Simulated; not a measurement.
Reactions of C2H8N2Si (`C[SiH](N)C=N`).

Calculated with an electronic-structure code (gas phase, PBE0-D4/def2-TZVP geometries, no zero-point term in ΔE). CCSD(T)/CBS is the MP2 limit (def2-TZVPP, def2-QZVPP) plus CCSD(T) − MP2 in def2-TZVPP, frozen cores. This one scheme is used for every species, atoms too. For atomizations the MP2-based limit and the directly extrapolated one differ by several kJ/mol either way, and by 10 to 25 for some Ge, Se and Sn compounds, so smaller differences from it don't rank the levels. Functionals use def2-TZVPP. Open shells (•) are unrestricted, without spin–orbit coupling. Spin–orbit coupling would lower the free atoms: a little for C, Si. Elements past krypton have def2 core potentials. For Br, Te, W outer-core shells are correlated without core-valence functions, so the limit isn't a true one: a few kJ/mol of doubt a bond, and 10 to 20 or more in all where bonds break to atoms. Scalar relativity is left out up to krypton. One conformer a species, not always the lowest.

```json
{"reaction": "`C[SiH](N)C=N` + `[O]=[W]([OH])([Cl])([Cl])[Cl]` → `C[O][W](=[O])([Cl])([Cl])[Cl]` + `N=C[SiH2]N`", "ωB97M-V (kJ/mol)": "78"}
{"reaction": "`C[SiH](N)C=N` + NH₃ → `N=C[SiH](N)N` + CH₄", "ωB97M-V (kJ/mol)": "-68"}
{"reaction": "`C[SiH](N)C=N` + H₂S → `C[SiH](N)S` + `C=N`", "ωB97M-V (kJ/mol)": "-69"}
{"reaction": "`C[SiH](N)C=N` → 2 C• + 8 H• + 2 N• + Si•", "ωB97M-V (kJ/mol)": "4830"}
{"reaction": "`C[SiH](N)C=N` + H–F → `N=C[SiH](N)F` + CH₄", "ωB97M-V (kJ/mol)": "-159"}
{"reaction": "`C[SiH](N)C=N` → `[CH2]` (triplet) + `N=C[SiH2]N`", "ωB97M-V (kJ/mol)": "491"}
{"reaction": "`C[SiH](N)C=N` + `NC(N)O` → `COC(N)N` + `N=C[SiH2]N`", "ωB97M-V (kJ/mol)": "91"}
{"reaction": "`C[SiH](N)C=N` + HBr → `C[SiH](N)Br` + `C=N`", "ωB97M-V (kJ/mol)": "-117"}
{"reaction": "`C[SiH](N)C=N` + H₂Te → `C[SiH](N)[TeH]` + `C=N`", "ωB97M-V (kJ/mol)": "-64"}
{"reaction": "`C[SiH](N)C=N` → `NC/N=C/[SiH3]`", "ωB97M-V (kJ/mol)": "184"}
```

Give the CCSD(T)/CBS values in the same order. (Best estimate.)

Computed: 74, -68, -71, 4806, -155, 487, 92, -119, -72, 182 kJ/mol.

Largest T1 diagnostic: 0.021, for `C[O][W](=[O])([Cl])([Cl])[Cl]`.

Wall times of runs on species here (2 to 13 atoms): PBE0-D4/def2-TZVPP single point (20 runs), 0.15 to 10 s each on 2 to 4 threads, plus one NVIDIA H100 GPU for one of the runs; CCSD(T)/def2-QZVPP single point (8 runs), 0.75 to 21 s each on 2 threads; PBE0-D4/def2-TZVP relaxation (20 runs), 0.6 s to 4.4 min each on 2 to 4 threads, plus one NVIDIA H100 GPU for one of the runs; CCSD(T)/def2-TZVPP single point (20 runs), 0.25 s to 8.8 min each on 2 to 4 threads, plus one NVIDIA H100 GPU for one of the runs. They ran on various AMD EPYC, Arm Neoverse and Intel Xeon processors (where recorded). Some hosts and some GPUs were shared with other jobs. The program was a development build.
